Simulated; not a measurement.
Ideal-gas functions of `O[SiH](O)S` at 298.15 K and 1 bar, from a frequency run at PBE0-D4/def2-TZVP.

Molar mass 96.18 g/mol, point group C1 (symmetry number 1), electronic degeneracy 1, moments of inertia 73.095, 157.954, 206.023 u Å². Harmonic wavenumbers (cm⁻¹, unscaled): 89, 198, 216, 277, 322, 353, 502, 677, 780, 821, 830, 896, 918, 973, 2268, 2703, 3920, 3920.

Use S(trans) = R[1.5 ln M + 2.5 ln T − 1.1517]; rotational temperatures θ = 24.2544 K / I; S(rot) = R[ln(√π/σ · √(T³/θAθBθC)) + 1.5]; for each mode x = 1.438777 ν̃/T, S = R[x/(eˣ − 1) − ln(1 − e⁻ˣ)] and H = RT x/(eˣ − 1); 1 cm⁻¹ = 0.0119627 kJ/mol; R = 8.31446 J/(mol·K).

Task: By hand: the entropy, in J/(mol·K).

Result: Translation 165.8. Rotation: θ = 0.3318, 0.1536, 0.1177 K, giving 109.6. Vibration, mode by mode: 15.41, 9.00, 8.34, 6.49, 5.44, 4.82, 2.73, 1.40, 0.94, 0.80, 0.77, 0.59, 0.54, 0.44, 0.00, 0.00, 0.00, 0.00, in all 57.7. Electronic 0.0. Sum 333.1 J/(mol·K).

Task: By hand: H − E and G − E in kJ/mol, counted from the electronic energy.

Result: Zero-point energy ½ × 20663 × 0.0119627 = 123.6; thermal vibration 9.9; translation, rotation and pV give 4 RT = 9.9. H − E = 143.4 kJ/mol, and G − E = 143.4 − 298.15 × 333.1/1000 = 44.1 kJ/mol.

Vibration gives 17 % of the entropy, 15.4 J/(mol·K) of it from the mode under 150 cm⁻¹: soft modes count most, and the harmonic formula is weakest for them. The sum counts one conformer and one mirror image; others add a mixing term.

Wall-clock times of runs on this molecule (8 atoms): PBE0-D4/def2-TZVP relaxation, 49 s; PBE0-D4/def2-TZVP vibrational analysis, 1.8 min. They ran on 2 threads of Arm Neoverse V1. The hosts were shared, and the program was a development build.
